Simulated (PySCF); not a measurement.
## Frontier orbitals and the lowest excitations

Species: C5H2FN2P.
Cartesian coordinates in Å at the GFN2-xTB level; atoms count from 1:
```
atom  x, y, z in Å
N1     0.3000    3.3939   -0.2243
C2     0.2935    2.2506   -0.1615
C3     0.2392    0.8321   -0.0780
C4    -1.0064    0.2263    0.1164
C5    -1.1127   -1.1424    0.2033
F6    -2.3447   -1.6557    0.3906
P7     0.1940   -2.2992    0.0957
C8     1.4692   -1.1154   -0.1328
N9     1.3925    0.1830   -0.1924
H10   -1.8954    0.8351    0.1992
H11    2.4763   -1.5056   -0.2422
```

Theory: PySCF 2.14.0, density-fitted response routines, TDDFT B3LYP/def2-SVPD, vertical, gas phase, core orbitals frozen in the response.

Frontier orbitals with the atoms that hold most of them (Löwdin shares over 4%, at most four atoms; ? is withheld):

```tsv
orbital	ε (eV)	atoms
LUMO+2	-0.20	P7 43%, C5 14%, C8 11%, H11 8%
LUMO+1	-2.22	C8 22%, N9 19%, C5 19%, C4 16%
LUMO	-3.31	?
HOMO	-7.95	N9 50%, P7 21%, C8 10%, C3 7%
HOMO-1	-8.02	?
HOMO-2	-9.01	C4 28%, C5 20%, N9 13%, F6 13%
HOMO-3	-9.43	P7 49%, C5 14%, C8 11%, N9 8%
```

(1) Which atoms hold the LUMO, and with what shares?

(2) Which atoms hold the HOMO-1, and with what shares?

(3) The HOMO–LUMO gap is 4.64 eV. Where does the response calculation put the lowest singlet, and from which orbitals?

(4) One configuration dominates each of S1, S2 and S3. Which, and how do the shares of the two leading atoms of either orbital change from the occupied to the empty one?

## Answers

(1) P7 (bonded to 2 C) 30%; C3 (bonded to 2 C and N) 16%; C5 (bonded to C, F and P) 13%; C8 (bonded to N, P and H) 9%. By element: carbon 38% or more, phosphorus 30%.

(2) P7 (bonded to 2 C) 30%; C8 (bonded to N, P and H) 16%; C3 (bonded to 2 C and N) 12%; C5 (bonded to C, F and P) 11%. By element: carbon 39% or more, phosphorus 30%.

(3) S1 is at 3.46 eV (f = 0.0023), 1.18 eV below the gap, made of HOMO→LUMO (99%). 

(4) 
- S1 (3.46 eV, f 0.0023), HOMO→LUMO (99%): N9 50% → at most 10%, P7 21% → 30%, C3 7% → 16%
- S2 (4.41 eV, f 0.0009), HOMO→LUMO+1 (99%): N9 50% → 19%, P7 21% → at most 17%, C8 10% → 22%
- S3 (4.68 eV, f 0.309), HOMO-1→LUMO (94%): P7 30% → 30%, C8 16% → 9%, C3 12% → 16%

Löwdin shares depend on the basis, the more so with diffuse functions.

The TDDFT B3LYP/def2-SVPD run behind this (11 atoms in its input) took 51 s on one thread (processor not recorded).
